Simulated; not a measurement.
Reactions of AlBCl₂H₃N (`N[BH][Al]([Cl])[Cl]`).

Isolated molecules relaxed with PBE0-D4/def2-TZVP; ΔE leaves out vibrations. CCSD(T)/CBS is the MP2 limit (def2-TZVPP, def2-QZVPP) plus CCSD(T) − MP2 in def2-TZVPP, frozen cores. This one scheme is used for every species, atoms too. Functionals use def2-TZVPP. No spin–orbit coupling; open shells (•) take unrestricted orbitals. Spin–orbit coupling would lower the free atoms: a little for Al, B, Cl. Bonds to Ge are less sure, by a few kJ/mol each and by 10 to 20 or more in all where they break to atoms, as the def2 sets lack core-valence functions. Scalar relativity is left out up to krypton. One conformer a species, not always the lowest.

```json
{"reaction": "`N[BH][Al]([Cl])[Cl]` + HCl → aluminium trichloride + `BN`", "ωB97M-V (kJ/mol)": "-168", "PBE0-D4 (kJ/mol)": "-158", "ωB97X-V (kJ/mol)": "-166", "B2PLYP (kJ/mol)": "-171", "CCSD(T)/CBS(def2) (kJ/mol)": "-168"}
{"reaction": "`N[BH][Al]([Cl])[Cl]` + `N#CN` → `N#[C][Al]([Cl])[Cl]` + `NBN`", "ωB97M-V (kJ/mol)": "-203", "PBE0-D4 (kJ/mol)": "-182", "ωB97X-V (kJ/mol)": "-195", "B2PLYP (kJ/mol)": "-205", "CCSD(T)/CBS(def2) (kJ/mol)": "-210"}
{"reaction": "`N[BH][Al]([Cl])[Cl]` + HCl → `NBCl` + `[Cl][AlH][Cl]`", "ωB97M-V (kJ/mol)": "-106", "PBE0-D4 (kJ/mol)": "-99", "ωB97X-V (kJ/mol)": "-104", "B2PLYP (kJ/mol)": "-108", "CCSD(T)/CBS(def2) (kJ/mol)": "-102"}
{"reaction": "`N[BH][Al]([Cl])[Cl]` → Al• + B• + 2 Cl• + 3 H• + N•", "ωB97M-V (kJ/mol)": "2807", "PBE0-D4 (kJ/mol)": "2794", "ωB97X-V (kJ/mol)": "2801", "B2PLYP (kJ/mol)": "2751", "CCSD(T)/CBS(def2) (kJ/mol)": "2781"}
{"reaction": "`N[BH][Al]([Cl])[Cl]` + H₂S → `NBS` + `[Cl][AlH][Cl]`", "ωB97M-V (kJ/mol)": "-80", "PBE0-D4 (kJ/mol)": "-77", "ωB97X-V (kJ/mol)": "-79", "B2PLYP (kJ/mol)": "-82", "CCSD(T)/CBS(def2) (kJ/mol)": "-78"}
{"reaction": "`N[BH][Al]([Cl])[Cl]` + silanol → `[SiH3][O][Al]([Cl])[Cl]` + `BN`", "ωB97M-V (kJ/mol)": "-169", "PBE0-D4 (kJ/mol)": "-155", "ωB97X-V (kJ/mol)": "-168", "B2PLYP (kJ/mol)": "-175", "CCSD(T)/CBS(def2) (kJ/mol)": "-171"}
{"reaction": "`N[BH][Al]([Cl])[Cl]` + `CBC` → `CB(C)BN` + `[Cl][AlH][Cl]`", "ωB97M-V (kJ/mol)": "16", "PBE0-D4 (kJ/mol)": "17", "ωB97X-V (kJ/mol)": "15", "B2PLYP (kJ/mol)": "16", "CCSD(T)/CBS(def2) (kJ/mol)": "15"}
{"reaction": "`N[BH][Al]([Cl])[Cl]` + `CCN(C)C` → `CC[N](C)[Al]([Cl])[Cl]` + `CBN`", "ωB97M-V (kJ/mol)": "-170", "PBE0-D4 (kJ/mol)": "-161", "ωB97X-V (kJ/mol)": "-164", "B2PLYP (kJ/mol)": "-171", "CCSD(T)/CBS(def2) (kJ/mol)": "-170"}
{"reaction": "`N[BH][Al]([Cl])[Cl]` + `C[NH][GeH3]` → `CNBN` + `[Cl][Al]([Cl])[GeH3]`", "ωB97M-V (kJ/mol)": "-147", "PBE0-D4 (kJ/mol)": "-151", "ωB97X-V (kJ/mol)": "-143", "B2PLYP (kJ/mol)": "-147", "CCSD(T)/CBS(def2) (kJ/mol)": "-144"}
{"reaction": "`N[BH][Al]([Cl])[Cl]` + CH₃SH → `C[S][Al]([Cl])[Cl]` + `BN`", "ωB97M-V (kJ/mol)": "-120", "PBE0-D4 (kJ/mol)": "-116", "ωB97X-V (kJ/mol)": "-117", "B2PLYP (kJ/mol)": "-121", "CCSD(T)/CBS(def2) (kJ/mol)": "-122"}
```

Largest T1 diagnostic: 0.018, for Al•.

Wall-clock times of runs on species here (2 to 16 atoms): PBE0-D4/def2-TZVPP single point (23 runs), 0.2 to 17 s each on 2 to 4 threads, plus one NVIDIA H100 GPU for one of the runs; wB97X-V/def2-TZVPP single point (23 runs), 0.45 to 26 s each on 2 to 4 threads, plus one NVIDIA H100 GPU for one of the runs; wB97M-V/def2-TZVPP single point (23 runs), 0.7 to 34 s each on 2 to 4 threads, plus one NVIDIA H100 GPU for one of the runs; MP2/def2-QZVPP single point (16 runs), 4.3 to 41 s each on 2 to 4 threads, plus one NVIDIA H100 GPU for 2 of the runs; CCSD(T)/def2-QZVPP single point (7 runs), 0.95 to 31 s each on 2 to 4 threads; PBE0-D4/def2-TZVP vibrational analysis (21 runs), 1.5 s to 4.3 min each on 2 to 4 threads, plus one NVIDIA H100 GPU for 2 of the runs. They ran on various AMD EPYC, Arm Neoverse and Intel Xeon processors (where recorded). Some hosts and some GPUs were shared, so the times are rough. The program was a development build.
